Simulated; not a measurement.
Correlation energies from several functionals, in hartree. Species: Gd3+ [Xe] 4f7; Zn+ [Ar] 3d10 4s1; Rb7+ [Ar] 3d10 4s2; Am+ [Rn] 5f7 7s1. Method: non-relativistic Kohn-Sham, LDA (Slater exchange, Perdew-Wang correlation), spin-polarised, spherical densities, point nucleus; computed with a radial shooting solver on a logarithmic mesh with Libxc functionals. Every spin shell is full or empty, so the densities are truly spherical. Functionals are evaluated on that one density, not self-consistently.

functional	Gd3+	Zn+	Rb7+	Am+
PW92	-6.1720	-2.6069	-2.9814	-9.9796
VWN5	-6.1984	-2.6195	-2.9951	-10.019
PZ	-6.1647	-2.6020	-2.9800	-9.9831
Wigner	-3.2272	-1.5244	-1.6271	-4.9854
Chachiyo	-6.0900	-2.5669	-2.9433	-9.8690
PBEsol	-3.9618	-1.5758	-1.7626	-6.6384
LYP	-3.2253	-1.3973	-1.5494	-5.1321
AM05	-5.7849	-2.4018	-2.7561	-9.4389
OP (B88)	-3.1525	-1.3489	-1.5029	-5.0447
TPSS	-3.5197	-1.3770	-1.5415	-5.9445
revTPSS	-3.5534	-1.3984	-1.5605	-5.9896
SCAN	-3.5461	-1.3918	-1.5458	-6.0148
r2SCAN	-3.5630	-1.3998	-1.5582	-6.0262
B95	-4.3614	-1.6465	-1.9187	-7.4332
Tao-Mo	-3.4241	-1.3111	-1.4743	-5.8336

Run times: 4 timed runs behind this needed 0.18 to 0.37 s of wall time each, on one thread (processor not recorded).
